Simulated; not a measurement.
Ideal-gas functions of BrClFHOSn, SMILES `[OH][Sn]([F])([Cl])[Br]` at 600 K and 1 bar, from a frequency run at PBE0-D4/def2-TZVP.

Molar mass 270.07 g/mol, point group C1 (symmetry number 1), electronic degeneracy 1, moments of inertia 251.929, 548.47, 626.42 u Å². Harmonic wavenumbers (cm⁻¹, unscaled): 30, 90, 125, 140, 163, 179, 274, 405, 642, 664, 884, 3872.

Use S(trans) = R[1.5 ln M + 2.5 ln T − 1.1517]; rotational temperatures θ = 24.2544 K / I; S(rot) = R[ln(√π/σ · √(T³/θAθBθC)) + 1.5]; for each mode x = 1.438777 ν̃/T, S = R[x/(eˣ − 1) − ln(1 − e⁻ˣ)] and H = RT x/(eˣ − 1); 1 cm⁻¹ = 0.0119627 kJ/mol; R = 8.31446 J/(mol·K).

Task: By hand: the entropy, in J/(mol·K).

Result: Translation 193.2. Rotation: θ = 0.0963, 0.0442, 0.0387 K, giving 133.2. Vibration, mode by mode: 30.20, 21.08, 18.36, 17.43, 16.18, 15.41, 11.95, 8.88, 5.50, 5.27, 3.47, 0.01, in all 153.7. Electronic 0.0. Sum 480.1 J/(mol·K).

Task: By hand: H − E and G − E in kJ/mol, counted from the electronic energy.

Result: Zero-point energy ½ × 7468 × 0.0119627 = 44.7; thermal vibration 37.9; translation, rotation and pV give 4 RT = 20.0. H − E = 102.6 kJ/mol, and G − E = 102.6 − 600 × 480.1/1000 = -185.5 kJ/mol.

Vibration gives 32 % of the entropy, 87.1 J/(mol·K) of it from the modes under 150 cm⁻¹: soft modes count most, and the harmonic formula is weakest for them. The sum counts one conformer and one mirror image; others add a mixing term.

Wall-clock times of runs on this molecule (6 atoms): PBE0-D4/def2-TZVP vibrational analysis, 2 min; PBE0-D4/def2-TZVP relaxation, 3.7 min. They ran on 4 threads of Arm Neoverse V2. The hosts were shared, and the program was a development build.
